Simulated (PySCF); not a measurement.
A species of formula C4H9ClOSi2 has this rotational fingerprint, computed with wB97X-D/def2-SVPD in PySCF (dipole) on a GFN2-xTB geometry, gas phase:

| Item | Value |
| --- | --- |
| Rotational constants | A = 1553, B = 919.7, C = 833.0 MHz |
| Dipole components | \|μa\| = 0.43 D, \|μb\| = 2.35 D, \|μc\| = 0.59 D |
| Inertial defect | -268.27 u·Å² |
| κ | -0.76 |

Question: Which structure is it? (One computed conformer of each.)
A. `C=C1C[Si@](C)(Cl)O[SiH2]1`
B. `[CH2:1]=[CH:2][Si@H:3]([Cl:4])[C:5](=[CH2:6])[O:7][SiH3:8]` with C1–C2–Si3–Cl4 -173°, C2–Si3–C5–C6 119°, Si3–C5–O7–Si8 176°
C. `[CH2:1]=[C:2]1[SiH2:3][O:4][Si@@:5]1([Cl:6])[CH2:7][CH3:8]` with O4–Si5–C7–C8 -177°
D. `[CH2:1]=[C:2]1[SiH2:3][O:4][Si@@:5]1([CH3:6])[CH2:7][Cl:8]` with O4–Si5–C7–Cl8 178°
E. `[CH2:1]=[C:2]1[CH2:3][SiH2:4][O:5][Si@:6]1([CH3:7])[Cl:8]` with C1–C2–C3–Si4 158°, C2–C3–Si4–O5 15°, C3–Si4–O5–Si6 -5°, Si4–O5–Si6–C7 -126°
F. `[CH2:1]=[C:2]1[SiH2:3][O:4][CH2:5][Si@:6]1([CH3:7])[Cl:8]` with C1–C2–Si3–O4 175°, C2–Si3–O4–C5 12°, Si3–O4–C5–Si6 -14°, O4–C5–Si6–C7 -113°

Answer: C. It is C=C1[SiH2]O[Si@@]1(Cl)CC, an asymmetric top, point group C1. The candidates at the same level (rigid rotor, commonest isotopes):

```tsv
SMILES	A (MHz)	B (MHz)	C (MHz)	μa (D)	μb (D)	μc (D)	Δ (u·Å²)	point group	rotor
C=C1C[SiH2]O[Si@]1(C)Cl	1522	1016	872.3	1.43	1.63	0.70	-250.10	C1	asymmetric top
C=C[Si@H](Cl)C(=C)O[SiH3]	1772	714.5	537.3	1.71	0.67	0.34	-51.99	C1	asymmetric top
C=C1[SiH2]O[Si@@]1(Cl)CC	1553	919.7	833.0	0.43	2.35	0.59	-268.27	C1	asymmetric top
C=C1C[Si@](C)(Cl)O[SiH2]1	1871	831.4	800.1	1.32	0.51	1.82	-246.41	C1	near-prolate asymmetric top
C=C1[SiH2]O[Si@@]1(C)CCl	1893	769.4	697.3	1.06	0.53	0.33	-198.98	C1	asymmetric top
C=C1[SiH2]OC[Si@]1(C)Cl	1652	910.7	814.7	0.16	1.04	1.47	-240.62	C1	asymmetric top
```

`C=C1C[Si@](C)(Cl)O[SiH2]1` has A 20 % too high; `C=C1[SiH2]OC[Si@]1(C)Cl` has A 6 % too high; `C=C1C[SiH2]O[Si@]1(C)Cl` has B 10 % too high; `C=C1[SiH2]O[Si@@]1(C)CCl` has A 22 % too high; `C=C[Si@H](Cl)C(=C)O[SiH3]` has C 35 % too low. No structure here is proved a minimum.

Time and hardware: 6 timed runs behind this (TDDFT wB97X-D/def2-SVPD; inputs of 17 atoms) took 73 s to 2.9 min of wall time each (median 82 s), on one thread of various Arm Neoverse and Intel Xeon processors. The hosts were shared, so the times are rough.
